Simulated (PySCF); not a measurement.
I3Sn, charge +2, doublet, at a GFN2-xTB geometry of the parent state (such geometries of metal compounds can be far from the true shape) (a state made from the parent by changing its charge; the spin is typed, not shown lowest) (core potentials on I, Sn).

PySCF was given this input:
```python
from pyscf import gto, scf, dft

mol = gto.M(
    atom='''
Sn    0.196530    0.571490    0.381762
I     2.431866   -0.564879   -0.827202
I    -0.997166   -1.308867    2.051792
I    -1.620106    1.334605   -1.584742
''',
    basis='def2-sv(p)',
    ecp={'I': 'def2-sv(p)', 'Sn': 'def2-sv(p)'},
    charge=2,
    spin=1,
    verbose=4,
)

mf = dft.UKS(mol)
mf.xc = 'tpss'
mf = mf.density_fit(auxbasis='def2-universal-jkfit')
mf.kernel()
```

Estimate the number of basis functions that PySCF with DF-TPSS/def2-SV(P) returns for this input.

104

Predict the Mulliken (on the basis functions themselves) charges in atom order from DF-TPSS/def2-SV(P).

Sn1 0.68, I2 0.44, I3 0.44, I4 0.44

Give the <S^2> at the level DF-TPSS/def2-SV(P).

0.753

What HOMO energy does DF-TPSS/def2-SV(P) give?

-16.04 eV

Give the nuclear repulsion energy at the level DF-TPSS/def2-SV(P).

532.2564 Eh

These values belong to the state on which the SCF converged, which isn't shown to be the lowest.

Roughly what does it cost on one core?

very roughly 30 core-seconds.
